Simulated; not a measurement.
Values are calculated unless marked as measured or tabulated.
Valence configurations of Db (all share [Rn]). Code: a radial shooting solver on a logarithmic mesh with Libxc functionals. Model: Dirac Kohn-Sham, PBE, spin-unpolarised, spherical densities, point nucleus; open shells are shared between the two j in proportion to 2j + 1. Energies are relative to 5f14 6d3 7s2; eigenvalues in eV.

| valence | E (eV) | e(5f5/2) | e(5f7/2) | e(6d3/2) | e(6d5/2) | e(7p1/2) |
|---|---|---|---|---|---|---|
| 5f14 6d3 7s2 | 0.000 | -24.840 | -21.512 | -3.639 | -2.520 | - |
| 5f14 6d2.5 7s2 7p0.5 | 0.924 | -26.301 | -22.971 | -4.699 | -3.500 | -2.740 |
| 5f14 6d2 7s2 7p1 | 2.133 | -27.818 | -24.486 | -5.774 | -4.495 | -3.296 |
| 5f14 6d4 7s1 | 3.551 | -23.972 | -20.646 | -3.205 | -2.155 | - |
| 5f14 6d3 7s1 7p1 | 5.252 | -26.623 | -23.294 | -5.118 | -3.917 | -3.101 |
| 5f13 6d3 7s2 7p1 | 25.205 | -33.301 | -29.847 | -6.981 | -5.484 | -3.448 |
| 5f13 6d2.5 7s2 7p1.5 | 27.237 | -34.935 | -31.479 | -8.143 | -6.568 | -4.018 |
| 5f13 6d4 7s1 7p1 | 27.714 | -31.938 | -28.487 | -6.203 | -4.788 | -3.216 |
| 5f13 6d2.5 7s1.5 7p2 | 30.499 | -35.798 | -32.340 | -8.843 | -7.234 | -4.428 |
| 5f13 6d4 7p2 | 33.685 | -33.606 | -30.154 | -7.585 | -6.101 | -4.045 |

NIST lists [Rn] 5f14 6d3 7s2 as the ground configuration; this level of theory agrees among the configurations tried. The energies are those of spherical spin-averaged densities, not of single terms.

Cost: 10 timed runs behind this took 0.26 to 0.29 s of wall time each (median 0.28 s), on one thread (processor not recorded).
